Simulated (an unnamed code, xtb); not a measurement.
**C2H11NSeSi2: which of two isomers lies lower**

Structure I is `C[Se][SiH2]N(C)[SiH3]`, a singlet and structure II is `CN(C)[SiH2][Se][SiH3]`, a singlet. Both are isolated molecules in the gas phase, relaxed with PBE-D3(BJ)/def2-SVP, each in the lowest conformer that the search found.

Problem. Estimate which is lower in electronic energy at CCSD(T)/def2-SVP + ΔMP2/def2-TZVPP, and by roughly how much.

Solution. Too close to call at this level: CCSD(T)/def2-SVP + ΔMP2/def2-TZVPP gives E(II) − E(I) = +3.06 kJ/mol.

The same difference at several levels:

```csv
level,geometry,E(II) − E(I) (kJ/mol),departure from the last row (kJ/mol),"job, with rough time for the two"
PBE-D3(BJ)/def2-SVP,PBE-D3(BJ)/def2-SVP,−19.49,−22.55,"optimisation, 93 s"
HF/def2-SVP,PBE-D3(BJ)/def2-SVP,−8.96,−12.03,part of the CCSD(T) run
MP2/def2-SVP,PBE-D3(BJ)/def2-SVP,−13.17,−16.24,part of the CCSD(T) run
CCSD(T)/def2-SVP,PBE-D3(BJ)/def2-SVP,−13.43,−16.50,single point
CCSD(T)/def2-SVP + ΔMP2/def2-TZVPP,PBE-D3(BJ)/def2-SVP,+3.06,,"single point, 2.2 min"
```

As drawn, II has 1 C–N, 1 Se–Si in place of 1 C–Se, 1 N–Si.

The largest departure from CCSD(T)/def2-SVP + ΔMP2/def2-TZVPP is that of PBE-D3(BJ)/def2-SVP, 22.55 kJ/mol. Levels run at GFN2-xTB geometries aren't shown. The last row adds to CCSD(T) the change of the MP2 difference between the two basis sets, here +16.50 kJ/mol, a large step that makes the value less sure.

With thermal terms from frequencies at re-optimised GFN2-xTB minima (ideal gas, soft modes damped towards free rotors, one conformer each, 298.15 K, 1 atm): on the last row, ΔE + ΔZPE = +7.69, ΔH = +7.29, ΔG = +8.33 kJ/mol.

The correlated steps freeze 22 core orbitals; the filled d shell of Se is correlated, in a basis made for valence electrons. Codes used: unnamed code, xtb 6.7.1; the last row on 4 threads of Arm Neoverse V2 on a shared host.

Wall times with 17 atoms in the input: unnamed code (10 runs), 0.28 to 53 s each. They ran on 4 threads of Arm Neoverse V2. Each time covers all that its run computed. The machines were shared, so the times are rough. The unnamed code was a development build.
